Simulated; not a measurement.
The gradient vanishes at this geometry of AlO(OH) (point group Cs).

```xyz
4

Al    -0.1658     0.0000     0.5882
O     -0.2563     0.0000     2.2019
O     -0.1743     0.0000    -1.1036
H      0.5964     0.0000    -1.6865
```
Charge 0, spin multiplicity 1.

Problem. Is this stationary point a minimum or a saddle point for PBE/def2-TZVP, restricted? Give the evidence from the Hessian.

Solution. Minimum. Vibrational wavenumbers (cm⁻¹): 191, 201, 528, 742, 1128, 3813.
